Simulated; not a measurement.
Computed with an electronic-structure code on PBE0-D4/def2-TZVP structures; ΔE is electronic, products minus reactants. CCSD(T)/CBS adds triple-zeta CCSD(T) − MP2 to the extrapolated MP2 energy (def2 sets, frozen cores). Functionals use def2-TZVPP. Each species was taken in one conformer, which may not be the lowest.

Consider the ligand exchange at the Si–C bond: `C=CC[SiH2]F` + `BC(=C)O` → `BC(=C)O[SiH2]F` + `C=CC`.

```
  level  ΔE (kJ/mol)
 PBE-D4        -81.2
ωB97X-V        -94.6
```

Q: What does CCSD(T)/CBS give? (An estimate is asked.)

A: the program gave: -96.2 kJ/mol. The listed levels differ from it by 15.0, 1.6 kJ/mol.

Largest T1 diagnostic among the species: 0.013.

From PBE to PBE0 (25 % exact exchange), in def2-TZVPP and without D4, ΔE moves by −5.7 kJ/mol. In def2-TZVPP, CCSD(T) changes the Hartree–Fock value by +16.9 kJ/mol (the triples alone add +2.5 kJ/mol) and MP2 changes it by +16.8 kJ/mol.

CCSD(T)/CBS has its own doubt, a few kJ/mol and more with outer-core shells, so smaller differences from it don't rank the levels.

Wall-clock times of runs on species here: PBE0-D4/def2-TZVP vibrational analysis (3 runs), 38 s to 6.5 min each. They ran on 2 threads of AMD EPYC 7R13 or Intel Xeon at 2.5 GHz (where recorded), plus one NVIDIA H100 GPU for one of the runs. Some shared hosts and GPUs; development build.
